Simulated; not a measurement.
Reactions of `B[Se]C=O`.

Program: an electronic-structure code. Geometries: PBE0-D4/def2-TZVP. ΔE: electronic, gas phase. CCSD(T)/CBS is the MP2 limit (def2-TZVPP, def2-QZVPP) plus CCSD(T) − MP2 in def2-TZVPP, frozen cores. This one scheme is used for every species. Elements past krypton have def2 core potentials. For Se, Sn outer-core shells are correlated without core-valence functions, which leaves a few kJ/mol of doubt a bond. Scalar relativity is left out up to krypton. Each species was taken in one conformer, which may not be the lowest. Close contacts that the SMILES don't draw, and that count in the energies: H···Al 1.94 Å in `B[Se][AlH][CH3]`.

Problem. Order these by ΔE at CCSD(T)/CBS, lowest first. (An estimate is asked.)
A. `B[Se]C=O` + `C=C(O)[SiH3]` → `C=C(O)[SiH2]C=O` + `B[SeH]`
B. `B[Se]C=O` + `FC[O][SnH3]` → `B[Se]CF` + `O=C[O][SnH3]`
C. `B[Se]C=O` + `NC(O)SS` → `B[Se]C(N)O` + `O=CSS`
D. `B[Se]C=O` + `O[Si](O)(O)O` → `BO[Si](O)(O)O` + `O=C[SeH]`
E. `B[Se]C=O` + `CC[SeH]` → `B[Se]CC` + `O=C[SeH]`
F. `B[Se]C=O` + `[CH3][AlH2]` → `B[Se][AlH][CH3]` + `C=O`

Solution. F (-32.3 kcal/mol), B (-15.4 kcal/mol), D (-7.9 kcal/mol), E (-1.6 kcal/mol), C (+0.7 kcal/mol), A (+2.7 kcal/mol).

Largest T1 diagnostic: 0.017, for `O=C[O][SnH3]`.

Wall-clock times of runs on species here (4 to 12 atoms): PBE0-D4/def2-TZVPP single point (18 runs), 0.35 to 14 s each; PBE0-D4/def2-TZVP vibrational analysis (15 runs), 4 s to 6.7 min each. They ran on 2 to 4 threads of various Arm Neoverse and Intel Xeon processors (where recorded). Some hosts were shared, and the program was a development build.
